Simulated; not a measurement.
Correlation energies from several functionals, in hartree. Species: He [He]; V12+ [Ne] 3s1; Cd+ [Kr] 4d10 5s1; Hs2+ [Rn] 5f14 6d5 7s1; B4+ 1s1. All-electron calculation, non-relativistic Kohn-Sham, exchange-only LDA, spin-polarised, spherical densities, point nucleus. Program: a radial shooting solver on a logarithmic mesh with Libxc functionals. Every spin shell is full or empty, so the densities are truly spherical. Functionals are evaluated on that one density, not self-consistently.

[
 {"functional": "PW92", "He": "-0.11055", "V12+": "-1.0981", "Cd+": "-4.5043", "Hs2+": "-11.556", "B4+": "-0.040457"},
 {"functional": "VWN5", "He": "-0.11092", "V12+": "-1.1032", "Cd+": "-4.5243", "Hs2+": "-11.601", "B4+": "-0.040386"},
 {"functional": "PZ", "He": "-0.11039", "V12+": "-1.0972", "Cd+": "-4.5017", "Hs2+": "-11.566", "B4+": "-0.040660"},
 {"functional": "Wigner", "He": "-0.095166", "V12+": "-0.56399", "Cd+": "-2.5016", "Hs2+": "-5.6333", "B4+": "0"},
 {"functional": "PBE", "He": "-0.040776", "V12+": "-0.43568", "Cd+": "-2.5061", "Hs2+": "-6.9882", "B4+": "-0.0061957"},
 {"functional": "PBEsol", "He": "-0.051251", "V12+": "-0.52027", "Cd+": "-2.8369", "Hs2+": "-7.7685", "B4+": "-0.0086990"},
 {"functional": "LYP", "He": "-0.043400", "V12+": "-0.51089", "Cd+": "-2.3914", "Hs2+": "-5.8868", "B4+": "0"},
 {"functional": "P86", "He": "-0.042864", "V12+": "-0.54089", "Cd+": "-2.8370", "Hs2+": "-7.8066", "B4+": "0.0041676"},
 {"functional": "PW91", "He": "-0.044591", "V12+": "-0.50319", "Cd+": "-2.7081", "Hs2+": "-7.4723", "B4+": "-0.0083053"},
 {"functional": "OP (B88)", "He": "-0.050542", "V12+": "-0.49376", "Cd+": "-2.3236", "Hs2+": "-5.8054", "B4+": "0"},
 {"functional": "TPSS", "He": "-0.042074", "V12+": "-0.43736", "Cd+": "-2.5067", "Hs2+": "-6.9773", "B4+": "0"},
 {"functional": "r2SCAN", "He": "-0.037539", "V12+": "-0.44212", "Cd+": "-2.5185", "Hs2+": "-7.0462", "B4+": "0"},
 {"functional": "Tao-Mo", "He": "-0.028407", "V12+": "-0.39863", "Cd+": "-2.4199", "Hs2+": "-6.8642", "B4+": "0"}
]

Cost: 5 timed runs behind this took 0.08 to 0.52 s of wall time each (median 0.15 s), on one thread (processor not recorded).
